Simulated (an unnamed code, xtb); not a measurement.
## Two structures of CH8AlSi2+

Structure I is a singlet given by its coordinates and structure II is a singlet given by its coordinates. Both are isolated ions in the gas phase, relaxed with BLYP-D3(BJ)/def2-SVP.

I (Å):

```xyz
12

C    -1.0509    1.6435   -0.3076
Al   -0.4873    0.2274   -1.5212
Si   -1.8570    0.3239    0.8045
Si    0.2958   -1.4493   -3.1578
H    -0.2218    2.2058    0.1693
H    -1.7609    2.3758   -0.7441
H    -3.3448    0.2912    0.8067
H    -1.1712    0.0510    2.0967
H    -1.4507   -0.9120   -0.1103
H    -0.9484   -2.1122   -3.6554
H     1.1705   -2.3747   -2.3745
H     1.0305   -0.7004   -4.2202
```

Close contacts (Å): C1–Al2 1.95, C1–Si3 1.90, Al2–Si3 2.70, Al2–Si4 2.47, C1–H5 1.11, C1–H6 1.11, Al2–H9 2.05, Si3–H7 1.49, Si3–H8 1.49, Si3–H9 1.59, Si4–H10 1.50, Si4–H11 1.49, Si4–H12 1.49.

II (Å):

```xyz
12

C    -2.1174    2.7345   -0.7627
Al   -1.5232    0.9127   -0.4837
Si   -0.7230   -1.4018   -0.1962
Si    0.6299   -2.0197   -2.0596
H    -2.8381    3.0359    0.0275
H    -1.2540    3.4338   -0.7342
H    -2.6178    2.8345   -1.7500
H    -0.0120   -1.3140    1.1225
H    -2.0132   -2.1543   -0.0511
H     1.7649   -1.0479   -2.1100
H     1.0864   -3.4191   -1.8060
H    -0.2338   -1.9102   -3.2750
```

Close contacts (Å): C1–Al2 1.94, Al2–Si3 2.47, Si3–Si4 2.38, C1–H5 1.11, C1–H6 1.11, C1–H7 1.11, Si3–H8 1.50, Si3–H9 1.50, Si4–H10 1.50, Si4–H11 1.49, Si4–H12 1.50.

Estimate E(II) − E(I) at the level CCSD(T)/def2-SVP + ΔMP2/def2-TZVPP.

Calculated at CCSD(T)/def2-SVP + ΔMP2/def2-TZVPP: E(II) − E(I) = −1.20 kcal/mol, so structure II lies lower.

Level by level:

| level | geometry | E(II) − E(I) (kcal/mol) | departure from the last row (kcal/mol) | job, with rough time for the two |
| --- | --- | --- | --- | --- |
| BLYP-D3(BJ)/def2-SVP | BLYP-D3(BJ)/def2-SVP | −5.08 | −3.88 | optimisation, 37 s |
| HF/def2-SVP | BLYP-D3(BJ)/def2-SVP | −4.22 | −3.02 | part of the CCSD(T) run |
| MP2/def2-SVP | BLYP-D3(BJ)/def2-SVP | −2.23 | −1.03 | part of the CCSD(T) run |
| CCSD(T)/def2-SVP | BLYP-D3(BJ)/def2-SVP | −3.05 | −1.85 | single point |
| CCSD(T)/def2-SVP + ΔMP2/def2-TZVPP | BLYP-D3(BJ)/def2-SVP | −1.20 |  | single point, 30 s |

The levels shown agree on the order. The largest departure from CCSD(T)/def2-SVP + ΔMP2/def2-TZVPP is that of BLYP-D3(BJ)/def2-SVP, 3.88 kcal/mol. Levels run at GFN2-xTB geometries aren't shown. The last row adds to CCSD(T) the change of the MP2 difference between the two basis sets, here +1.85 kcal/mol.

With harmonic frequencies from BLYP-D3(BJ)/def2-SVP (ideal gas, rigid rotor, one conformer each, 298.15 K, 1 atm): on the last row, ΔE + ΔZPE = −0.27 kcal/mol. A mode under 50 cm⁻¹ makes harmonic enthalpies and free energies unreliable, so none is given.

The correlated steps freeze 16 core orbitals. Codes used: unnamed code; the last row on 2 threads of Intel(R) Xeon(R) Platinum 8259CL CPU @ 2.50GHz (Skylake/Cascade Lake) on a shared host.
